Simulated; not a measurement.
`O=C=[N][Ti]([F])([F])[N]=C=O`. Total charge 0; spin multiplicity 1. Correlated methods include outer-core shells of Ti, which these sets cover unevenly. Scalar relativity is left out up to krypton.

```xyz
9

O    -2.140   -2.153    2.207
C    -1.382   -1.698    1.458
N    -0.595   -1.224    0.679
Ti    0.625   -0.498   -0.530
F     0.314   -1.127   -2.124
F     2.246   -0.916   -0.048
N     0.431    1.355   -0.538
C     0.309    2.554   -0.548
O     0.191    3.707   -0.557
```

(1) Give the diagnostics of a CCSD(T)/def2-TZVPP run (frozen core, the Gaussian-basis code of the program). (Estimate.)

## Answers

(1) The program gave: T1 = 0.0235, largest single amplitude 0.057, largest double 0.029, (T) share of the correlation energy 5.0 %, 13 CCSD cycles. The RHF solution is stable towards an unrestricted one. T1 lies over the customary mark of 0.02 for closed shells; compounds of d metals often pass it without a breakdown.
